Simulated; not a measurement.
Reactions of `N[CH2][SnH3]`.

Computed with an electronic-structure code on PBE0-D4/def2-TZVP structures; ΔE is electronic, products minus reactants. CCSD(T)/CBS is the MP2 limit (def2-TZVPP, def2-QZVPP) plus CCSD(T) − MP2 in def2-TZVPP, frozen cores. This one scheme is used for every species. Functionals use def2-TZVPP. B3LYP here is the variant with VWN-RPA as its local correlation; programs differ in this. def2 core potentials past Kr. For Se, Sn outer-core shells are correlated without core-valence functions, which leaves a few kJ/mol of doubt a bond. Scalar relativity is left out up to krypton. Each species was taken in one conformer, which may not be the lowest.

| reaction | r2SCAN-D4 (kJ/mol) | B3LYP-D4 (kJ/mol) | ωB97M-V (kJ/mol) |
| --- | --- | --- | --- |
| `N[CH2][SnH3]` + `FC[SiH3]` → `FC[SiH2][SnH3]` + CH₃NH₂ | -63 | -60 | -57 |
| `N[CH2][SnH3]` + `[SnH4]` → `[SnH3][SnH3]` + CH₃NH₂ | -99 | -100 | -96 |
| `N[CH2][SnH3]` + `Cl[SiH2]Cl` → `NC[SiH](Cl)Cl` + `[SnH4]` | -39 | -36 | -37 |
| `N[CH2][SnH3]` + H₂Se → `[SeH][SnH3]` + CH₃NH₂ | -110 | -109 | -106 |
| `N[CH2][SnH3]` + `OCS` → `SC[O][SnH3]` + CH₃NH₂ | -72 | -70 | -65 |
| `N[CH2][SnH3]` + `C=C` → `C=C[CH2][SnH3]` + NH₃ | -70 | -65 | -64 |
| `N[CH2][SnH3]` + `N[SiH3]` → `[SiH3][NH][SnH3]` + CH₃NH₂ | -32 | -34 | -32 |
| `N[CH2][SnH3]` + `NBF` → `FBN[CH2][SnH3]` + NH₃ | -10 | -10 | -8 |
| `N[CH2][SnH3]` + `[SiH3]S` → `NCS[SiH3]` + `[SnH4]` | 14 | 16 | 17 |
| `N[CH2][SnH3]` + H₂S → `[SH][SnH3]` + CH₃NH₂ | -93 | -90 | -88 |

Give the CCSD(T)/CBS values in the same order. (An estimate is asked.)

The calculation gave: -57, -101, -27, -108, -67, -68, -35, -11, 24, -88 kJ/mol.

Largest T1 diagnostic: 0.014, for `SC[O][SnH3]`.

Wall times of runs on species here (3 to 12 atoms): PBE0-D4/def2-TZVPP single point (23 runs), 0.25 to 6.5 s each; B97M-V/def2-TZVPP single point (20 runs), 0.55 to 14 s each; PBE0-D4/def2-TZVP relaxation (23 runs), 0.6 s to 1.9 min each; PBE0-D4/def2-TZVP vibrational analysis (20 runs), 2.9 s to 13 min each. They ran on 2 to 4 threads of various AMD EPYC, Arm Neoverse and Intel Xeon processors (where recorded). Some hosts were shared, so the times are rough. The program was a development build.
